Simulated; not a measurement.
# Nudged elastic band run: BClH₅OP

Input:

```yaml
crystal:
  periodic: [false, false, false]
  atoms:
    - { symbol: B, position_ang: [0.027154, -0.462147, 0.066145] }
    - { symbol: O, position_ang: [-0.0795, -0.771971, 1.373434] }
    - { symbol: H, position_ang: [-0.983742, -0.649909, 1.699315] }
    - { symbol: Cl, position_ang: [1.613003, -0.639691, -0.698219] }
    - { symbol: H, position_ang: [-0.890767, -0.086011, -0.596149] }
    - { symbol: P, position_ang: [0.852365, 3.119675, 1.209963] }
    - { symbol: H, position_ang: [1.90363, 2.162573, 1.164887] }
    - { symbol: H, position_ang: [0.397458, 2.804063, -0.103033] }
    - { symbol: H, position_ang: [-0.053101, 2.21212, 1.831956] }
basis:
  gaussian: { orbitals: "6-31G*" }
hamiltonian:
  xc: b3lyp
  dispersion: d4
neb:
  order_check: false
  images: 7
  f_tol: 0.03
  max_iterations: 59
  final_atoms:
    - { symbol: B, position_ang: [0.28864963, 0.59797745, 0.1981032] }
    - { symbol: O, position_ang: [-0.75267582, 0.06817925, 1.42425558] }
    - { symbol: H, position_ang: [-0.29016844, 0.18726878, 2.28070805] }
    - { symbol: Cl, position_ang: [1.56572274, -0.74921134, 0.13156609] }
    - { symbol: H, position_ang: [-0.4394606, 0.59744843, -0.74663364] }
    - { symbol: P, position_ang: [0.97572884, 2.27901902, 0.96964367] }
    - { symbol: H, position_ang: [2.13352431, 2.39491261, 0.15808137] }
    - { symbol: H, position_ang: [0.19694989, 3.20753268, 0.22439168] }
    - { symbol: H, position_ang: [-0.89177055, -0.89442488, 1.308183] }
  initial_path:
    images:
      - { positions_ang: [[0.027154, -0.462147, 0.066145], [-0.0795, -0.771971, 1.373434], [-0.983742, -0.649909, 1.699315], [1.613003, -0.639691, -0.698219], [-0.890767, -0.086011, -0.596149], [0.852365, 3.119675, 1.209963], [1.90363, 2.162573, 1.164887], [0.397458, 2.804063, -0.103033], [-0.053101, 2.21212, 1.831956]] }
      - { positions_ang: [[0.0299462, -0.35092877, 0.05104317], [-0.06222057, -0.5764433, 1.47128801], [-0.96832783, -0.55928337, 1.79486487], [1.62820422, -0.47818429, -0.74361859], [-0.91183503, -0.07723657, -0.60138564], [0.74992167, 2.85163315, 1.07797352], [1.79795744, 2.13050859, 1.28629864], [0.50826429, 2.81306679, -0.18402046], [0.01458961, 1.93556976, 1.79585547]] }
      - { positions_ang: [[0.0327384, -0.23971053, 0.03594135], [-0.04494114, -0.3809156, 1.56914203], [-0.95291367, -0.46865773, 1.89041474], [1.64340544, -0.31667758, -0.78901818], [-0.93290306, -0.06846214, -0.60662228], [0.64747834, 2.5835913, 0.94598404], [1.69228488, 2.09844418, 1.40771029], [0.61907058, 2.82207058, -0.26500792], [0.08228022, 1.65901953, 1.75975494]] }
      - { positions_ang: [[0.0355306, -0.1284923, 0.02083952], [-0.0276617, -0.18538791, 1.66699604], [-0.9374995, -0.3780321, 1.98596462], [1.65860667, -0.15517087, -0.83441776], [-0.95397109, -0.05968771, -0.61185893], [0.54503501, 2.31554946, 0.81399455], [1.58661232, 2.06637976, 1.52912193], [0.72987687, 2.83107437, -0.34599538], [0.14997083, 1.38246929, 1.72365441]] }
      - { positions_ang: [[0.0383228, -0.01727407, 0.00573769], [-0.01038227, 0.01013979, 1.76485005], [-0.92208534, -0.28740646, 2.08151449], [1.67380789, 0.00633584, -0.87981735], [-0.97503912, -0.05091329, -0.61709557], [0.44259168, 2.04750761, 0.68200507], [1.48093976, 2.03431535, 1.65053358], [0.84068316, 2.84007816, -0.42698284], [0.21766144, 1.10591906, 1.68755388]] }
      - { positions_ang: [[0.10090451, 0.13653881, 0.05382907], [-0.19595566, 0.02464966, 1.67970143], [-0.76410611, -0.16873765, 2.13131288], [1.6467866, -0.18255095, -0.62697149], [-0.84114449, 0.11117714, -0.64948009], [0.57587597, 2.10538546, 0.75391472], [1.6440859, 2.12446467, 1.27742053], [0.67974985, 2.93194179, -0.26413921], [-0.05969655, 0.60583307, 1.59271116]] }
      - { positions_ang: [[0.16348621, 0.29035169, 0.10192045], [-0.38152905, 0.03915952, 1.59455281], [-0.60612689, -0.05006884, 2.18111127], [1.61976532, -0.37143775, -0.37412563], [-0.70724986, 0.27326757, -0.6818646], [0.70916026, 2.16326331, 0.82582437], [1.80723203, 2.21461398, 0.90430748], [0.51881653, 3.02380542, -0.10129558], [-0.33705455, 0.10574709, 1.49786844]] }
      - { positions_ang: [[0.22606792, 0.44416457, 0.15001183], [-0.56710243, 0.05366939, 1.5094042], [-0.44814767, 0.06859997, 2.23090966], [1.59274403, -0.56032455, -0.12127977], [-0.57335523, 0.435358, -0.71424912], [0.84244455, 2.22114116, 0.89773402], [1.97037817, 2.3047633, 0.53119442], [0.35788321, 3.11566905, 0.06154805], [-0.61441255, -0.3943389, 1.40302572]] }
      - { positions_ang: [[0.28864963, 0.59797745, 0.1981032], [-0.75267582, 0.06817925, 1.42425558], [-0.29016844, 0.18726878, 2.28070805], [1.56572274, -0.74921134, 0.13156609], [-0.4394606, 0.59744843, -0.74663364], [0.97572884, 2.27901902, 0.96964367], [2.13352431, 2.39491261, 0.15808137], [0.19694989, 3.20753268, 0.22439168], [-0.89177055, -0.89442488, 1.308183]] }
```

Launched with:

```bash
$ dft run input.yaml --threads 1 --pin off --max-ram 2048MiB --backend cpu --events-out ev --progress --plain --runs-dir out
```

Output, in part (warnings, iteration lines):

```
NEB end point (image 0): max|allowed force component| = 1.211e-2 eV/Å (the criterion of neb.relax_end_points is 1.000e-2)
WARN: NEB end point (image 8): max|allowed force component| = 1.091e-1 eV/Å (the criterion of neb.relax_end_points is 1.000e-2). That is over neb.f_tol: it is no minimum, so the barrier can be far off. Relax it first
NEB iter   1: max|band force component| = 4.781e3 eV/Å  barrier→ = 516.7727 eV  barrier← = 515.7591 eV  Δτ_max = 0.1984 Å  (230 SCF iters)
NEB iter   2: max|band force component| = 1.289e3 eV/Å  barrier→ = 204.1107 eV  barrier← = 203.0971 eV  Δτ_max = 0.2000 Å  (211 SCF iters)
NEB iter   3: max|band force component| = 7.973e2 eV/Å  barrier→ = 136.3482 eV  barrier← = 135.3346 eV  Δτ_max = 0.2000 Å  (200 SCF iters)
NEB iter   4: max|band force component| = 6.228e2 eV/Å  barrier→ = 96.1767 eV  barrier← = 95.1631 eV  Δτ_max = 0.2000 Å  (213 SCF iters)
NEB iter   5: max|band force component| = 2.486e2 eV/Å  barrier→ = 42.2085 eV  barrier← = 41.1949 eV  Δτ_max = 0.2000 Å  (209 SCF iters)
NEB iter   6: max|band force component| = 1.231e2 eV/Å  barrier→ = 27.5077 eV  barrier← = 26.4941 eV  Δτ_max = 0.2000 Å  (207 SCF iters)
NEB iter   7: max|band force component| = 5.331e1 eV/Å  barrier→ = 17.3898 eV  barrier← = 16.3762 eV  Δτ_max = 0.1003 Å  (206 SCF iters)
NEB iter   8: max|band force component| = 3.550e1 eV/Å  barrier→ = 15.6296 eV  barrier← = 14.6160 eV  Δτ_max = 0.0504 Å  (202 SCF iters)
NEB iter   9: max|band force component| = 2.658e1 eV/Å  barrier→ = 12.1723 eV  barrier← = 11.1587 eV  Δτ_max = 0.0251 Å  (203 SCF iters)
NEB iter  10: max|band force component| = 2.169e1 eV/Å  barrier→ = 10.9957 eV  barrier← = 9.9820 eV  Δτ_max = 0.0503 Å  (201 SCF iters)
NEB iter  11: max|band force component| = 1.314e1 eV/Å  barrier→ = 8.9430 eV  barrier← = 7.9294 eV  Δτ_max = 0.1011 Å  (201 SCF iters)
NEB iter  12: max|band force component| = 7.792e0 eV/Å  barrier→ = 6.9292 eV  barrier← = 5.9156 eV  Δτ_max = 0.2000 Å  (200 SCF iters)
NEB iter  13: max|band force component| = 5.674e0 eV/Å  barrier→ = 4.5198 eV  barrier← = 3.5062 eV  Δτ_max = 0.1965 Å  (203 SCF iters)
NEB iter  14: max|band force component| = 5.825e0 eV/Å  barrier→ = 3.4363 eV  barrier← = 2.4227 eV  Δτ_max = 0.1005 Å  (203 SCF iters)
NEB iter  15: max|band force component| = 2.778e0 eV/Å  barrier→ = 2.9077 eV  barrier← = 1.8940 eV  Δτ_max = 0.2000 Å  (200 SCF iters)
NEB iter  16: max|band force component| = 2.716e0 eV/Å  barrier→ = 2.3191 eV  barrier← = 1.3055 eV  Δτ_max = 0.1013 Å  (200 SCF iters)
NEB iter  17: max|band force component| = 1.391e0 eV/Å  barrier→ = 2.2867 eV  barrier← = 1.2730 eV  Δτ_max = 0.2000 Å  (197 SCF iters)
NEB iter  18: max|band force component| = 1.916e0 eV/Å  barrier→ = 2.3978 eV  barrier← = 1.3842 eV  Δτ_max = 0.1007 Å  (199 SCF iters)
NEB iter  19: max|band force component| = 2.049e0 eV/Å  barrier→ = 2.1188 eV  barrier← = 1.1051 eV  Δτ_max = 0.0502 Å  (197 SCF iters)
NEB iter  20: max|band force component| = 1.086e0 eV/Å  barrier→ = 1.9159 eV  barrier← = 0.9023 eV  Δτ_max = 0.1008 Å  (196 SCF iters)
NEB iter  21: max|band force component| = 1.079e0 eV/Å  barrier→ = 1.6697 eV  barrier← = 0.6561 eV  Δτ_max = 0.1014 Å  (194 SCF iters)
NEB iter  22: max|band force component| = 7.687e-1 eV/Å  barrier→ = 1.5693 eV  barrier← = 0.5557 eV  Δτ_max = 0.2000 Å  (198 SCF iters)
NEB iter  23: max|band force component| = 1.046e0 eV/Å  barrier→ = 1.4330 eV  barrier← = 0.4194 eV  Δτ_max = 0.1004 Å  (191 SCF iters)
NEB iter  24: max|band force component| = 5.058e-1 eV/Å  barrier→ = 1.3629 eV  barrier← = 0.3493 eV  Δτ_max = 0.2000 Å  (189 SCF iters)
NEB iter  25: max|band force component| = 5.159e-1 eV/Å  barrier→ = 1.2844 eV  barrier← = 0.2708 eV  Δτ_max = 0.1978 Å  (187 SCF iters)
NEB iter  26: max|band force component| = 8.642e-1 eV/Å  barrier→ = 1.2801 eV  barrier← = 0.2664 eV  Δτ_max = 0.0995 Å  (192 SCF iters)
NEB iter  27: max|band force component| = 8.373e-1 eV/Å  barrier→ = 1.2912 eV  barrier← = 0.2775 eV  Δτ_max = 0.0999 Å  (194 SCF iters)
NEB iter  28: max|band force component| = 8.626e-1 eV/Å  barrier→ = 1.3143 eV  barrier← = 0.3007 eV  Δτ_max = 0.1995 Å  (196 SCF iters)
NEB iter  29: max|band force component| = 7.851e-1 eV/Å  barrier→ = 1.3825 eV  barrier← = 0.3688 eV  Δτ_max = 0.2000 Å  (190 SCF iters)
NEB iter  30: max|band force component| = 1.046e0 eV/Å  barrier→ = 1.4609 eV  barrier← = 0.4472 eV  Δτ_max = 0.1003 Å  (187 SCF iters)
NEB iter  31: max|band force component| = 1.183e0 eV/Å  barrier→ = 1.5058 eV  barrier← = 0.4921 eV  Δτ_max = 0.1009 Å  (192 SCF iters)
NEB iter  32: max|band force component| = 1.332e0 eV/Å  barrier→ = 1.5461 eV  barrier← = 0.5325 eV  Δτ_max = 0.1984 Å  (193 SCF iters)
NEB iter  33: max|band force component| = 1.630e0 eV/Å  barrier→ = 1.6632 eV  barrier← = 0.6496 eV  Δτ_max = 0.1997 Å  (188 SCF iters)
NEB iter  34: max|band force component| = 1.992e0 eV/Å  barrier→ = 1.8296 eV  barrier← = 0.8159 eV  Δτ_max = 0.1990 Å  (190 SCF iters)
NEB iter  35: max|band force component| = 1.956e0 eV/Å  barrier→ = 2.0174 eV  barrier← = 1.0038 eV  Δτ_max = 0.1990 Å  (187 SCF iters)
NEB iter  36: max|band force component| = 1.734e0 eV/Å  barrier→ = 2.4205 eV  barrier← = 1.4069 eV  Δτ_max = 0.1974 Å  (192 SCF iters)
NEB iter  37: max|band force component| = 1.136e0 eV/Å  barrier→ = 2.8317 eV  barrier← = 1.8181 eV  Δτ_max = 0.1983 Å  (191 SCF iters)
NEB iter  38: max|band force component| = 1.288e0 eV/Å  barrier→ = 3.0567 eV  barrier← = 2.0430 eV  Δτ_max = 0.1987 Å  (195 SCF iters)
NEB iter  39: max|band force component| = 3.832e0 eV/Å  barrier→ = 2.5797 eV  barrier← = 1.5660 eV  Δτ_max = 0.1012 Å  (194 SCF iters)
NEB iter  40: max|band force component| = 3.669e0 eV/Å  barrier→ = 1.8499 eV  barrier← = 0.8363 eV  Δτ_max = 0.1990 Å  (194 SCF iters)
NEB iter  41: max|band force component| = 1.626e0 eV/Å  barrier→ = 1.2636 eV  barrier← = 0.2499 eV  Δτ_max = 0.2000 Å  (194 SCF iters)
NEB iter  42: max|band force component| = 1.779e0 eV/Å  barrier→ = 1.2736 eV  barrier← = 0.2599 eV  Δτ_max = 0.0999 Å  (188 SCF iters)
NEB iter  43: max|band force component| = 8.232e-1 eV/Å  barrier→ = 1.2674 eV  barrier← = 0.2538 eV  Δτ_max = 0.2000 Å  (185 SCF iters)
NEB iter  44: max|band force component| = 7.324e-1 eV/Å  barrier→ = 1.2428 eV  barrier← = 0.2291 eV  Δτ_max = 0.1982 Å  (187 SCF iters)
NEB iter  45: max|band force component| = 6.396e-1 eV/Å  barrier→ = 1.2043 eV  barrier← = 0.1906 eV  Δτ_max = 0.1963 Å  (186 SCF iters)
NEB iter  46: max|band force component| = 1.114e0 eV/Å  barrier→ = 1.2494 eV  barrier← = 0.2358 eV  Δτ_max = 0.1000 Å  (195 SCF iters)
NEB iter  47: max|band force component| = 4.241e-1 eV/Å  barrier→ = 1.2549 eV  barrier← = 0.2412 eV  CI = image 3  Δτ_max = 0.2000 Å  (194 SCF iters)
NEB iter  48: max|band force component| = 7.183e-1 eV/Å  barrier→ = 1.2505 eV  barrier← = 0.2368 eV  CI = image 3  Δτ_max = 0.1010 Å  (189 SCF iters)
NEB iter  49: max|band force component| = 1.080e0 eV/Å  barrier→ = 1.2464 eV  barrier← = 0.2328 eV  CI = image 5  Δτ_max = 0.0500 Å  (192 SCF iters)
NEB iter  50: max|band force component| = 7.410e-1 eV/Å  barrier→ = 1.2688 eV  barrier← = 0.2552 eV  CI = image 3  Δτ_max = 0.0501 Å  (193 SCF iters)
NEB iter  51: max|band force component| = 9.134e-1 eV/Å  barrier→ = 1.2535 eV  barrier← = 0.2398 eV  CI = image 5  Δτ_max = 0.1005 Å  (185 SCF iters)
NEB iter  52: max|band force component| = 1.646e0 eV/Å  barrier→ = 1.3642 eV  barrier← = 0.3505 eV  CI = image 3  Δτ_max = 0.2000 Å  (192 SCF iters)
NEB iter  53: max|band force component| = 1.918e0 eV/Å  barrier→ = 1.3221 eV  barrier← = 0.3085 eV  CI = image 3  Δτ_max = 0.2000 Å  (188 SCF iters)
NEB iter  54: max|band force component| = 2.270e0 eV/Å  barrier→ = 1.4789 eV  barrier← = 0.4653 eV  CI = image 3  Δτ_max = 0.0997 Å  (195 SCF iters)
NEB iter  55: max|band force component| = 2.332e0 eV/Å  barrier→ = 1.5909 eV  barrier← = 0.5773 eV  CI = image 3  Δτ_max = 0.2000 Å  (193 SCF iters)
NEB iter  56: max|band force component| = 3.063e0 eV/Å  barrier→ = 1.7483 eV  barrier← = 0.7346 eV  CI = image 3  Δτ_max = 0.2000 Å  (189 SCF iters)
NEB iter  57: max|band force component| = 3.708e0 eV/Å  barrier→ = 1.9723 eV  barrier← = 0.9586 eV  CI = image 3  Δτ_max = 0.1006 Å  (189 SCF iters)
NEB iter  58: max|band force component| = 3.782e0 eV/Å  barrier→ = 1.9959 eV  barrier← = 0.9823 eV  CI = image 3  Δτ_max = 0.2000 Å  (193 SCF iters)
NEB iter  59: max|band force component| = 4.518e0 eV/Å  barrier→ = 2.4910 eV  barrier← = 1.4774 eV  CI = image 3  Δτ_max = 0.1969 Å  (190 SCF iters)
Error: NEB band did not converge after 59 iterations: max|band force component| = 4.52e0 eV/Å (threshold 3.0e-2); raise `neb.max_iterations` in a new run, which can start from the last band evaluated (`neb.initial_path`, with `crystal.atoms` and `neb.final_atoms` set to its first and last images), …
```

It did not converge within its limit. The band didn't meet its force threshold, so its energies are provisional: the largest band force was still 4.52 eV/Å, and over the last iterations the top moved between 1.97 and 2.49 eV. Neighbouring images lie up to 2.9 Å apart, so the band is torn or far too coarse. The end points aren't both relaxed to the band's threshold either. Inner images lie below an end point, which means an intermediate or an end that isn't the lowest structure nearby. The orbitals stay closed-shell, which can raise the energy where a bond breaks towards radicals; this wasn't checked here.

Final band (atoms are numbered from 1 in the order of the input):

| image | path coordinate (Å) | energy (kcal/mol) | P6–H9 (Å) | B1–P6 (Å) | O2–H9 (Å) |
| --- | --- | --- | --- | --- | --- |
| 0 | 0.00 | 0.0 | 1.42 | 3.85 | 3.02 |
| 1 | 2.88 | -1.1 | 1.42 | 3.93 | 2.98 |
| 2 | 5.76 | -0.1 | 1.40 | 3.59 | 3.20 |
| 3 | 8.63 | 57.4 | 2.28 | 2.02 | 1.07 |
| 4 | 10.85 | 25.2 | 3.38 | 1.95 | 0.97 |
| 5 | 13.08 | 27.3 | 2.78 | 1.99 | 0.97 |
| 6 | 15.30 | 25.1 | 3.06 | 1.96 | 0.98 |
| 7 | 17.53 | 25.2 | 3.11 | 1.98 | 0.97 |
| 8 | 19.75 | 23.4 | 3.70 | 1.97 | 0.98 |

The run took 24 min on 1 thread of Arm Neoverse V1, on a shared host, peak memory 0.17 GiB.
